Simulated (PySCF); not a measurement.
Compound: C7H14SSi.
Geometry (PBE0-D3(BJ)/def2-SVP, Å), atoms numbered from 1 in this order:
```xyz
23
C7H14SSi angstrom
Si     3.232    0.399    0.290
S      1.787   -1.168    0.112
C      0.293   -0.204   -0.356
C     -0.772   -1.179   -0.877
C     -2.159   -0.535   -0.812
C     -2.531   -0.277    0.662
C     -1.711    1.023    0.545
C     -2.070    1.003   -0.961
C     -0.230    0.703    0.764
H      3.195    1.275   -0.923
H      3.023    1.265    1.491
H      4.557   -0.276    0.401
H      0.593    0.434   -1.201
H     -0.512   -1.474   -1.906
H     -0.777   -2.105   -0.276
H     -2.879   -1.079   -1.440
H     -2.214   -1.021    1.412
H     -3.605   -0.073    0.783
H     -2.025    1.890    1.145
H     -3.065    1.440   -1.134
H     -1.365    1.434   -1.689
H     -0.102    0.211    1.742
H      0.372    1.626    0.795
```

All values: PBE0/pcSseg-1 (PySCF, non-relativistic), on one gas-phase PBE0-D3(BJ)/def2-SVP geometry that isn't relaxed in the solvent. The solvent is an IEF-PCM continuum (cavity from Bondi-type radii × 1.2). Only the electrostatic response of the medium enters.

Gas phase at PBE0/pcSseg-1: HOMO -6.85 eV, LUMO 0.32 eV, dipole 1.86 D.

Question: What does the continuum do to the energy, the frontier levels and the dipole at PBE0/pcSseg-1 in chloroform?

Answer: 
```json
{"solvent": "chloroform", "ε": "4.711", "E(solvent) − E(gas) (kcal/mol)": "-1.81", "polarisation term (kcal/mol)": "-2.01", "distortion of the solute (kcal/mol)": "0.20", "HOMO (eV)": "-6.92", "LUMO (eV)": "0.37", "dipole (D)": "2.31"}
```

The first energy column is the sum of the next two and covers electrostatics alone.

Question: Which radius a makes the point-dipole formula ΔE = −[(ε − 1)/(2ε + 1)]·μ²/a³ give the value in chloroform, with the gas-phase dipole?

Answer: μ = 0.731 au and |ΔE| = 0.00288 Eh give a = 2.14 Å; the farthest nucleus lies 4.99 Å from the centroid of the nuclei, so such a sphere wouldn't even hold the nuclei. The formula assumes a rigid point dipole at the centre of a sphere.

Question: Give the dipole vector in the frame of the coordinates (D, pointing from negative to positive charge), gas and chloroform.

Answer: Gas (-1.26, 1.32, -0.32), solvent (-1.46, 1.74, -0.43). Its length changes by +24 % and its direction by 4°.

Question: Which Hirshfeld charges (PBE0/pcSseg-1) respond most in chloroform (means over atoms taken as equivalent)?

Answer: 
| atoms | environment | gas (e) | solvent (e) | change |
| --- | --- | --- | --- | --- |
| S2 | sulfur bonded to C and Si | -0.086 | -0.108 | -0.022 |
| H13 | methine hydrogen | +0.033 | +0.038 | +0.005 |
| Si1 | SiH3 silicon | +0.279 | +0.281 | +0.002 |
| H21 | methylene hydrogen | +0.033 | +0.035 | +0.002 |
| H10/H11/H12 | Si–H hydrogen | -0.074 | -0.072 | +0.002 |
| H20 | methylene hydrogen | +0.041 | +0.042 | +0.001 |

Question: Which Mayer bond orders change most in chloroform?

Answer: 
| bond | length (Å) | gas | solvent | change |
| --- | --- | --- | --- | --- |
| S2–C3 | 1.838 | 1.026 | 1.009 | -0.017 |
| Si1–S2 | 2.139 | 0.973 | 0.960 | -0.013 |
| Si1–H10 | 1.497 | 0.917 | 0.921 | +0.004 |
| Si1–H11 | 1.495 | 0.909 | 0.913 | +0.004 |
| C3–H13 | 1.101 | 0.911 | 0.908 | -0.003 |
| C4–C5 | 1.531 | 1.009 | 1.011 | +0.002 |
| C7–C9 | 1.531 | 1.007 | 1.009 | +0.002 |
| C9–C3 | 1.533 | 0.946 | 0.948 | +0.002 |

Question: How do the nuclear quadrupole coupling constants eQVzz/h respond in chloroform?

Answer: 
```json
{"nucleus": "33S at S2", "Q (barn)": "-0.06781", "gas (MHz)": "36.46", "solvent (MHz)": "35.32", "η gas": "0.75", "η solvent": "0.76"}
```

Timing: of two timed runs behind this (PBE0/pcSseg-1 NMR shielding; inputs of 23 atoms), the shorter needed 1.7 min of wall time and the longer 1.8 min, on one thread of Arm Neoverse N1. The hosts were shared, so the times are rough.
